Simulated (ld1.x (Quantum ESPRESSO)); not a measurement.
## gold (Au): excitation energies, all-electron against PAW

ld1.x (Quantum ESPRESSO) 7.5 input, shortened:

```
&input
   title='Au', zed=79., rel=1, dft='PBE', iswitch=3,
   config='[Xe] 4f14 5d8 6s0 6p0'
 /
 &inputp
   pseudotype=3, lpaw=.true., tm=.true., lloc=-1, rcloc=2.60,
   nlcc=.true., new_core_ps=.true., rcore=1.55,
   which_augfun='BESSEL', rmatch_augfun=1.70
 /
6
6S  1  0   0.00   0.00  1.65  2.30  0.0
6S  1  0   0.00  -1.75  1.65  2.30  0.0
6P  2  1   0.00   0.00  2.10  2.75  0.0
6P  2  1   0.00   0.70  2.10  2.75  0.0
5D  3  2   8.00   0.00  1.55  2.00  0.0
5D  3  2   0.00  -2.25  1.55  2.00  0.0
 &test
   configts(1)='5d8 6s0 6p0'
 /
```

Energies are relative to the spin-unpolarised reference configuration 5d8 6s0 6p0; without spin polarisation the order of configurations can differ from experiment. The frozen-core shift is the all-electron ΔE with the core orbitals held at their reference shape minus the fully relaxed ΔE.

```json
{"valence configuration": "5d10 6s1 6p0", "charge": "0", "ΔE all-electron (eV)": "-64.494", "error AE − PS (meV)": "-159", "frozen-core shift (meV)": "+168"}
{"valence configuration": "5d10 6s0 6p0", "charge": "+1", "ΔE all-electron (eV)": "-55.085", "error AE − PS (meV)": "-185", "frozen-core shift (meV)": "+188"}
{"valence configuration": "5d9 6s0 6p0", "charge": "+2", "ΔE all-electron (eV)": "-33.877", "error AE − PS (meV)": "-60", "frozen-core shift (meV)": "+63"}
{"valence configuration": "5d10 6s0 6p1", "charge": "0", "ΔE all-electron (eV)": "-59.246", "error AE − PS (meV)": "-160", "frozen-core shift (meV)": "+173"}
{"valence configuration": "5d9 6s2 6p0", "charge": "0", "ΔE all-electron (eV)": "-62.801", "error AE − PS (meV)": "-55", "frozen-core shift (meV)": "+64"}
{"valence configuration": "5d9 6s1 6p1", "charge": "0", "ΔE all-electron (eV)": "-56.997", "error AE − PS (meV)": "-49", "frozen-core shift (meV)": "+61"}
{"valence configuration": "5d10 6s0.5 6p0", "charge": "+0.5", "ΔE all-electron (eV)": "-60.721", "error AE − PS (meV)": "-173", "frozen-core shift (meV)": "+180"}
```

Levels in the configuration 5d9 6s1 6p1:

| level | all-electron (eV) | pseudo (eV) |
| --- | --- | --- |
| 5d | -10.991 | -10.904 |
| 6s | -8.145 | -8.144 |
| 6p | -2.090 | -2.099 |

Cost: the run behind this needed 3.8 s on one thread (processor not recorded).
